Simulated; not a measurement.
Reactions of C₂H₈BGa (`CB[CH2][GaH2]`).

Computed with an electronic-structure code on PBE0-D4/def2-TZVP structures; ΔE is electronic, products minus reactants. CCSD(T)/CBS is the MP2 limit (def2-TZVPP, def2-QZVPP) plus CCSD(T) − MP2 in def2-TZVPP, frozen cores. This one scheme is used for every species. For As, Br, Ga outer-core shells are correlated without core-valence functions, which leaves a few kJ/mol of doubt a bond. Scalar relativity is left out up to krypton. Each species was taken in one conformer, which may not be the lowest. Close contacts that the SMILES don't draw, and that count in the energies: Ga···Cl 2.78 Å in `Cl[SiH2][CH2][GaH2]`.

Problem. Order these by ΔE at CCSD(T)/CBS, lowest first. (Best estimate.)
A. `CB[CH2][GaH2]` + arsine → `[GaH2][AsH2]` + `CBC`
B. `CB[CH2][GaH2]` + `[CH3][AlH][Br]` → `[CH3][Al]([GaH2])[Br]` + `CBC`
C. `CB[CH2][GaH2]` + NH₃ → `CBN` + `[CH3][GaH2]`
D. `CB[CH2][GaH2]` + `NCO[SiH2]Cl` → `CBOCN` + `Cl[SiH2][CH2][GaH2]`

Solution. C (-1.04 eV), A (-0.43 eV), D (-0.27 eV), B (-0.05 eV).

Largest T1 diagnostic: 0.012, for `[GaH2][AsH2]`.

Wall times of runs on species here: PBE0-D4/def2-TZVP vibrational analysis (9 runs), 4.7 s to 2.7 min each. They ran on 2 to 4 threads of AMD EPYC 7B13 or AMD EPYC 7R13 (where recorded), plus one NVIDIA H100 GPU for one of the runs. Some shared hosts and GPUs; development build.
